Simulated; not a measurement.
Species: the einsteinium ion Es8+. Configuration: [Rn] 5f(5/2: 5, 7/2: 0) (the NIST ground configuration).

Calculated with a radial shooting solver on a logarithmic mesh with Libxc functionals: Dirac Kohn-Sham, PBE, spin-unpolarised, spherical densities, finite nucleus; Fermi nuclear charge, rms radius 5.85 fm (estimated from 0.836 A^(1/3) + 0.57 fm).

Energy parts (hartree):
total: -33953.8967
kinetic: 43401.9362
electron-nucleus: -88897.8358
Hartree: 12086.5957
exchange-correlation: -544.5928

Orbitals (lengths in bohr, moments of r in powers of bohr; r(90%) holds 90 % of the orbital's charge):
| orbital | occ. | eigenvalue (hartree) | <r^2> | r(90%) | <r> |
|---|---|---|---|---|---|
| 1s1/2 | 2 | -5097.817 | 0.0002116 | 0.0228 | 0.01220 |
| 2s1/2 | 2 | -983.6435 | 0.003076 | 0.0801 | 0.05032 |
| 2p1/2 | 2 | -952.5016 | 0.002077 | 0.0689 | 0.04025 |
| 2p3/2 | 4 | -748.6026 | 0.003234 | 0.0838 | 0.05148 |
| 3s1/2 | 2 | -257.6918 | 0.01997 | 0.195 | 0.1315 |
| 3p1/2 | 2 | -243.1392 | 0.01776 | 0.187 | 0.1229 |
| 3p3/2 | 4 | -195.2624 | 0.02379 | 0.214 | 0.1430 |
| 3d3/2 | 4 | -172.2785 | 0.01768 | 0.191 | 0.1227 |
| 3d5/2 | 6 | -163.0091 | 0.01926 | 0.198 | 0.1285 |
| 4s1/2 | 2 | -71.97167 | 0.09113 | 0.407 | 0.2838 |
| 4p1/2 | 2 | -65.19902 | 0.08992 | 0.407 | 0.2808 |
| 4p3/2 | 4 | -52.25079 | 0.1157 | 0.460 | 0.3192 |
| 4d3/2 | 4 | -41.52726 | 0.1129 | 0.463 | 0.3131 |
| 4d5/2 | 6 | -39.21455 | 0.1208 | 0.478 | 0.3241 |
| 4f5/2 | 6 | -25.09594 | 0.1098 | 0.472 | 0.3072 |
| 4f7/2 | 8 | -24.45692 | 0.1134 | 0.480 | 0.3125 |
| 5s1/2 | 2 | -20.18389 | 0.3716 | 0.812 | 0.5765 |
| 5p1/2 | 2 | -17.38761 | 0.3953 | 0.842 | 0.5934 |
| 5p3/2 | 4 | -14.01733 | 0.5049 | 0.951 | 0.6710 |
| 5d3/2 | 4 | -9.87875 | 0.5998 | 1.05 | 0.7280 |
| 5d5/2 | 6 | -9.36332 | 0.6412 | 1.09 | 0.7528 |
| 6s1/2 | 2 | -6.34632 | 1.546 | 1.65 | 1.180 |
| 6p1/2 | 2 | -5.39047 | 1.778 | 1.78 | 1.264 |
| 5f5/2 | 5 | -4.69010 | 1.013 | 1.41 | 0.9349 |
| 6p3/2 | 4 | -4.63938 | 2.256 | 2.00 | 1.426 |
| 5f7/2 | 0 | -4.59862 | 1.047 | 1.43 | 0.9508 |

The highest occupied level is 6p3/2 at -126.24 eV. The electron density at the nucleus is 1.12e+07 e/bohr^3.

Run time: the run behind this took 0.18 s (wall time) on one thread (processor not recorded).
